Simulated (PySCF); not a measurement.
NO₂, SMILES [N+](=O)=O, charge +1. Coordinates come from a TPSSh-D3(BJ)/def2-TZVP optimisation.

Computed equilibrium geometry at TPSSh-D3(BJ)/def2-TZVP (PySCF confirms it by a frequency run) as a Z-matrix, and its point group:
point group D∞h.
```
N
O 1 1.1193
O 1 1.1193 2 180.00
```
Charge +1, spin multiplicity 1.
